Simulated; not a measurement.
`F[SiH2][CH2][GeH3]`, 11 atoms. Charge 0, multiplicity 1. Correlated methods include outer-core shells of Ge, which these sets cover unevenly. Scalar relativity is left out up to krypton. All runs use 4 threads of a server CPU on a shared host. Correlated methods freeze the cores.

Give the basis size and wall time and peak host memory of each of these runs. direct RPA on PBE orbitals/def2-TZVPP energy; RKS PBE0-D4/def2-QZVPP energy; RKS ωB97M-V/def2-QZVPP energy; RKS revPBE-D4/def2-TZVPP energy; RKS PBE0-D4/def2-SVP energy; RKS PBE-D4/def2-TZVPP energy and forces; RKS ωB97M-V/def2-SVP energy; RHF-CCSD(T)/def2-SVP energy; RKS PBE0-D4/def2-TZVP relaxation (5 steps); RHF-MP2/def2-QZVPP energy; RKS PBE0-D4/def2-TZVP frequencies; RKS r2SCANh-D4/def2-TZVPP energy. (An estimate is asked.)

The calculation gave: Other jobs shared the machine, so times are rough.

```tsv
level	job	functions	wall time	peak host memory (GiB)
RKS PBE0-D4/def2-SVP	energy	113	1.3 s	0.26
RKS revPBE-D4/def2-TZVPP	energy	250	1.9 s	0.35
RKS PBE-D4/def2-TZVPP	energy and forces	250	2.5 s	0.35
RKS r2SCANh-D4/def2-TZVPP	energy	250	4 s	0.72
RKS ωB97M-V/def2-SVP	energy	113	4 s	0.38
direct RPA on PBE orbitals/def2-TZVPP	energy	250	4.3 s	0.59
RHF-CCSD(T)/def2-SVP	energy	113	5.5 s	0.57
RKS PBE0-D4/def2-QZVPP	energy	483	9 s	2
RKS PBE0-D4/def2-TZVP	relaxation (5 steps)	189	17 s	0.53
RKS ωB97M-V/def2-QZVPP	energy	483	19 s	2.4
RHF-MP2/def2-QZVPP	energy	483	21 s	3
RKS PBE0-D4/def2-TZVP	frequencies	189	2.2 min	0.57
```
